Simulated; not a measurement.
Species: Pu VI. Configuration: [Rn] 5f3. Method: non-relativistic Kohn-Sham, LDA (Slater exchange, Perdew-Wang correlation), spin-unpolarised, spherical densities, point nucleus; relativity is left out, which matters for an element this heavy; computed with a radial shooting solver on a logarithmic mesh with Libxc functionals.

Unscreened Slater integrals over Kohn-Sham orbitals (hartree).

F0(5f,5f): 0.82297
F2(5f,5f): 0.41922
F4(5f,5f): 0.27709
F6(5f,5f): 0.20464
F0(5f,6p): 0.61746
F2(5f,6p): 0.26155
G2(5f,6p): 0.14085
G4(5f,6p): 0.11041
F0(5f,6s): 0.65777
G3(5f,6s): 0.15259
F0(5f,5d): 0.92533
F2(5f,5d): 0.45905
F4(5f,5d): 0.30171
G1(5f,5d): 0.55928
G3(5f,5d): 0.34852
G5(5f,5d): 0.24976
F0(6p,6p): 0.53582
F2(6p,6p): 0.29626
F0(6p,6s): 0.55766
G1(6p,6s): 0.38701
F0(6p,5d): 0.65092
F2(6p,5d): 0.21631
G1(6p,5d): 0.056805
G3(6p,5d): 0.057281
F0(6s,6s): 0.58356
F0(6s,5d): 0.69893
G2(6s,5d): 0.077607
F0(5d,5d): 1.0802
F2(5d,5d): 0.57390
F4(5d,5d): 0.39216

Derived for the open shells (J is the average intra-shell exchange parameter used in DFT+U). 5f: F4/F2 = 0.661, F6/F2 = 0.488, J = (286 F2 + 195 F4 + 250 F6)/6435 = 0.03498 hartree.

The calculation behind this took 0.14 s (wall time) on one thread (processor not recorded).
